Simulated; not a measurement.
Relaxation of C2H5NSi (intended: SMILES N[SiH]1C=C1; unrefined distance-geometry conformer 5). Method: PBE/def2-TZVP, restricted.

Input:
```yaml
crystal:
  periodic: [false, false, false]
  atoms:
    - { symbol: N, position_ang: [-1.3233, 1.0634, -0.0616] }
    - { symbol: Si, position_ang: [0.3499, 0.4749, -0.0563] }
    - { symbol: C, position_ang: [0.6678, -1.285, -0.4718] }
    - { symbol: C, position_ang: [0.5697, -1.1319, 0.8303] }
    - { symbol: H, position_ang: [-1.7706, 1.0315, -1.0036] }
    - { symbol: H, position_ang: [-1.3855, 1.9868, 0.377] }
    - { symbol: H, position_ang: [1.4782, 1.3838, -0.1384] }
    - { symbol: H, position_ang: [0.8298, -1.9683, -1.3239] }
    - { symbol: H, position_ang: [0.584, -1.5554, 1.8482] }
basis:
  gaussian: { orbitals: def2-TZVP }
hamiltonian:
  xc: pbe
magnetization:
  spin_polarized: false
relax:
  f_tol: 0.004
  max_steps: 150
  escape_saddle: false
```

Output:

```
[...]
these checks for a lower state are left out or cut short: starts, cluster_reference, orbital_swaps, neighbouring_geometries, increment
integrals: 0.07 GiB planned
987 factors; their error is unknown
mean field: 0.54 GiB planned
mean field -11514.70618841 eV, -423.1576474759 hartree, gradient 2.7e-5 eV, S^2 0.000000; 0 other end points of the search recorded, 0 dependent functions left out
the calculation of the forces begins
reference -11514.70623019 eV, -423.1576490113 hartree; 19, 19 occupied and 141, 141 virtual orbitals, 987 factors
relax step   4: F+E_penalty+E_count = -11514.70618841 eV  Δ(F+E_penalty+E_count) = -3.222e-2 eV  max|allowed force component| = 1.079e0 eV/Å  Δτ_max = 0.2000 Å  (30 SCF iters, accepted)
these checks for a lower state are left out or cut short: starts, cluster_reference, orbital_swaps, neighbouring_geometries, increment
integrals: 0.07 GiB planned
987 factors; their error is unknown
mean field: 0.54 GiB planned
mean field -11514.75736494 eV, -423.1595281788 hartree, gradient 2.5e-5 eV, S^2 0.000000; 0 other end points of the search recorded, 0 dependent functions left out
the calculation of the forces begins
reference -11514.75740621 eV, -423.1595296955 hartree; 19, 19 occupied and 141, 141 virtual orbitals, 987 factors
relax step   5: F+E_penalty+E_count = -11514.75736494 eV  Δ(F+E_penalty+E_count) = -5.118e-2 eV  max|allowed force component| = 3.505e-1 eV/Å  Δτ_max = 0.2000 Å  (29 SCF iters, accepted)
these checks for a lower state are left out or cut short: starts, cluster_reference, orbital_swaps, neighbouring_geometries, increment
integrals: 0.07 GiB planned
987 factors; their error is unknown
mean field: 0.54 GiB planned
mean field -11514.78180723 eV, -423.1604264162 hartree, gradient 2.4e-5 eV, S^2 0.000000; 0 other end points of the search recorded, 0 dependent functions left out
the calculation of the forces begins
reference -11514.78184859 eV, -423.1604279363 hartree; 19, 19 occupied and 141, 141 virtual orbitals, 987 factors
relax step   6: F+E_penalty+E_count = -11514.78180723 eV  Δ(F+E_penalty+E_count) = -2.444e-2 eV  max|allowed force component| = 5.256e-1 eV/Å  Δτ_max = 0.1975 Å  (29 SCF iters, accepted)
these checks for a lower state are left out or cut short: starts, cluster_reference, orbital_swaps, neighbouring_geometries, increment
integrals: 0.07 GiB planned
987 factors; their error is unknown
mean field: 0.54 GiB planned
mean field -11514.80853060 eV, -423.1614084819 hartree, gradient 2.6e-5 eV, S^2 0.000000; 0 other end points of the search recorded, 0 dependent functions left out
the calculation of the forces begins
reference -11514.80857186 eV, -423.1614099985 hartree; 19, 19 occupied and 141, 141 virtual orbitals, 987 factors
relax step   7: F+E_penalty+E_count = -11514.80853060 eV  Δ(F+E_penalty+E_count) = -2.672e-2 eV  max|allowed force component| = 3.120e-1 eV/Å  Δτ_max = 0.2000 Å  (30 SCF iters, accepted)
these checks for a lower state are left out or cut short: starts, cluster_reference, orbital_swaps, neighbouring_geometries, increment
integrals: 0.07 GiB planned
987 factors; their error is unknown
mean field: 0.54 GiB planned
mean field evaluation 64: about -11514.6132 eV, gradient 8.9e0 eV
mean field -11514.81602693 eV, -423.1616839670 hartree, gradient 1.7e-5 eV, S^2 0.000000; 0 other end points of the search recorded, 0 dependent functions left out
the calculation of the forces begins
reference -11514.81606832 eV, -423.1616854880 hartree; 19, 19 occupied and 141, 141 virtual orbitals, 987 factors
relax step   8: F+E_penalty+E_count = -11514.81602693 eV  Δ(F+E_penalty+E_count) = -7.496e-3 eV  max|allowed force component| = 4.174e-1 eV/Å  Δτ_max = 0.1993 Å  (29 SCF iters, accepted)
these checks for a lower state are left out or cut short: starts, cluster_reference, orbital_swaps, neighbouring_geometries, increment
integrals: 0.07 GiB planned
987 factors; their error is unknown
mean field: 0.54 GiB planned
mean field -11514.82825137 eV, -423.1621332069 hartree, gradient 1.9e-5 eV, S^2 0.000000; 0 other end points of the search recorded, 0 dependent functions left out
the calculation of the forces begins
reference -11514.82829278 eV, -423.1621347286 hartree; 19, 19 occupied and 141, 141 virtual orbitals, 987 factors
relax step   9: F+E_penalty+E_count = -11514.82825137 eV  Δ(F+E_penalty+E_count) = -1.222e-2 eV  max|allowed force component| = 1.444e-1 eV/Å  Δτ_max = 0.0588 Å  (32 SCF iters, accepted)
these checks for a lower state are left out or cut short: starts, cluster_reference, orbital_swaps, neighbouring_geometries, increment
integrals: 0.07 GiB planned
987 factors; their error is unknown
mean field: 0.54 GiB planned
mean field -11514.82993816 eV, -423.1621951955 hartree, gradient 1.6e-5 eV, S^2 0.000000; 0 other end points of the search recorded, 0 dependent functions left out
the calculation of the forces begins
reference -11514.82997952 eV, -423.1621967152 hartree; 19, 19 occupied and 141, 141 virtual orbitals, 987 factors
relax step  10: F+E_penalty+E_count = -11514.82993816 eV  Δ(F+E_penalty+E_count) = -1.687e-3 eV  max|allowed force component| = 4.439e-2 eV/Å  Δτ_max = 0.0173 Å  (33 SCF iters, accepted)
these checks for a lower state are left out or cut short: starts, cluster_reference, orbital_swaps, neighbouring_geometries, increment
integrals: 0.07 GiB planned
987 factors; their error is unknown
mean field: 0.54 GiB planned
mean field -11514.83009197 eV, -423.1622008476 hartree, gradient 1.8e-5 eV, S^2 0.000000; 0 other end points of the search recorded, 0 dependent functions left out
the calculation of the forces begins
reference -11514.83013333 eV, -423.1622023677 hartree; 19, 19 occupied and 141, 141 virtual orbitals, 987 factors
relax step  11: F+E_penalty+E_count = -11514.83009197 eV  Δ(F+E_penalty+E_count) = -1.538e-4 eV  max|allowed force component| = 1.554e-2 eV/Å  Δτ_max = 0.0127 Å  (32 SCF iters, accepted)
these checks for a lower state are left out or cut short: starts, cluster_reference, orbital_swaps, neighbouring_geometries, increment
integrals: 0.07 GiB planned
987 factors; their error is unknown
mean field: 0.54 GiB planned
mean field evaluation 96: about -11514.8302 eV, gradient 6.2e-3 eV
mean field -11514.83015806 eV, -423.1622032764 hartree, gradient 1.6e-5 eV, S^2 0.000000; 0 other end points of the search recorded, 0 dependent functions left out
the calculation of the forces begins
reference -11514.83019941 eV, -423.1622047962 hartree; 19, 19 occupied and 141, 141 virtual orbitals, 987 factors
relax step  12: F+E_penalty+E_count = -11514.83015806 eV  Δ(F+E_penalty+E_count) = -6.609e-5 eV  max|allowed force component| = 6.453e-3 eV/Å  Δτ_max = 0.0049 Å  (34 SCF iters, accepted)
these checks for a lower state are left out or cut short: starts, cluster_reference, orbital_swaps, neighbouring_geometries, increment
integrals: 0.07 GiB planned
987 factors; their error is unknown
mean field: 0.54 GiB planned
mean field -11514.83016295 eV, -423.1622034562 hartree, gradient 1.7e-5 eV, S^2 0.000000; 0 other end points of the search recorded, 0 dependent functions left out
the calculation of the forces begins
reference -11514.83020430 eV, -423.1622049759 hartree; 19, 19 occupied and 141, 141 virtual orbitals, 987 factors
relax step  13: F+E_penalty+E_count = -11514.83016295 eV  Δ(F+E_penalty+E_count) = -4.893e-6 eV  max|allowed force component| = 3.081e-3 eV/Å  Δτ_max = 0.0025 Å  (34 SCF iters, accepted)
integrals: 0.07 GiB planned
987 factors; their error is unknown
mean field: 0.54 GiB planned
mean field evaluation 128: about -11514.8302 eV, gradient 6.4e-3 eV
mean field -11514.83016295 eV, -423.1622034562 hartree, gradient 1.6e-5 eV, S^2 0.000000; 1 other end points of the search recorded, 0 dependent functions left out
the calculation of the forces begins
reference -11514.83020430 eV, -423.1622049759 hartree; 19, 19 occupied and 141, 141 virtual orbitals, 987 factors
Total energy: -11514.83020430 eV, -423.1622049759 hartree
Atom 0 at    -1.179648     1.259642    -0.122444 Å, force    -0.000203    -0.000355     0.000856 eV/Å
Atom 1 at     0.337254     0.471570     0.044808 Å, force     0.003081    -0.000990    -0.000844 eV/Å
Atom 2 at     0.731851    -1.198952    -0.534563 Å, force    -0.001499     0.000996     0.001427 eV/Å
Atom 3 at     0.544614    -1.152217     0.808077 Å, force    -0.000685     0.000017    -0.001461 eV/Å
Atom 4 at    -2.046011     0.758699    -0.287444 Å, force    -0.000603    -0.000103    -0.000176 eV/Å
Atom 5 at    -1.231398     2.232802    -0.403166 Å, force    -0.000154     0.000784    -0.000566 eV/Å
Atom 6 at     1.353890     1.555779     0.132760 Å, force    -0.000900    -0.000202     0.000381 eV/Å
Atom 7 at     0.941545    -2.014950    -1.232412 Å, force     0.000548    -0.000086    -0.000565 eV/Å
Atom 8 at     0.547904    -1.912573     1.594284 Å, force     0.000416    -0.000062     0.000948 eV/Å
Dipole moment:    -0.237899     0.072878    -0.122705 e Å
```

Vibrations at the relaxed geometry, end of the output:

```
Atom 0 at    -1.179648     1.259642    -0.122444 Å, force    -0.000329    -0.000289     0.000864 eV/Å
Atom 1 at     0.337254     0.471571     0.044808 Å, force     0.003184    -0.000966    -0.000847 eV/Å
Atom 2 at     0.731851    -1.198952    -0.534563 Å, force    -0.001522     0.000951     0.001452 eV/Å
Atom 3 at     0.544614    -1.152217     0.808077 Å, force    -0.000674    -0.000012    -0.001482 eV/Å
Atom 4 at    -2.046011     0.758699    -0.287444 Å, force    -0.000587    -0.000115    -0.000200 eV/Å
Atom 5 at    -1.231399     2.232801    -0.403166 Å, force    -0.000155     0.000787    -0.000562 eV/Å
Atom 6 at     1.353890     1.555779     0.132760 Å, force    -0.000895    -0.000211     0.000371 eV/Å
Atom 7 at     0.941545    -2.014950    -1.232412 Å, force     0.000557    -0.000066    -0.000574 eV/Å
Atom 8 at     0.547904    -1.912573     1.594284 Å, force     0.000420    -0.000080     0.000977 eV/Å
Dipole moment:    -0.237899     0.072876    -0.122704 e Å
Vibrations: 144.03 249.85 254.10 320.41 614.12 623.29 677.59 694.09 758.92 862.46 913.14 945.06 974.09 1128.41 1460.27 1521.88 2187.28 3062.79 3083.95 3508.17 3607.32 cm⁻¹, zero-point energy 1.710437 eV
```

Outcome: the intended bonds are there; minimum. Bonds are judged by distance (1.2 times the sum of covalent radii, 1.32 for bridging hydrogen, 1.5 where pieces are held stiffly; atoms across a flat four-ring of two O, N, S or halogen bridges, and doubly bridged s-block atoms, are not joined).
